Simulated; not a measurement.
Values are calculated unless marked as measured or tabulated.
Q: The francium ion Fr+, [Rn]. Code: a radial shooting solver on a logarithmic mesh with Libxc functionals. Model: non-relativistic Kohn-Sham, exchange-only LDA, spin-polarised, spherical densities, point nucleus. Every spin shell is full or empty, so the densities are truly spherical. Functionals are evaluated on that one density, not self-consistently. Rank these orbital-free kinetic functionals by their error against the exact value of the orbitals, and give that value: Thomas-Fermi, von Weizsacker, TF + vW, TF + vW/9, TF + vW/5, LC94, APBEK, revAPBEK, Perdew 92, Thakkar, LKT, PG1, DePristo-Kress.

A: Exact: 22461.1 hartree. From best to worst, with 100 (|E| - |E exact|)/|E exact| (equal figures are ties): LC94 +0.04, APBEK +0.06, DePristo-Kress -0.19, revAPBEK +0.19, Perdew 92 -0.65, TF + vW/9 -0.66, Thakkar -0.79, TF + vW/5 +2.40, Thomas-Fermi -4.48, PG1 +12.00, LKT +15.41, TF + vW +29.91, von Weizsacker -65.61.

Time and hardware: the run behind this took 0.32 s on one thread (processor not recorded).
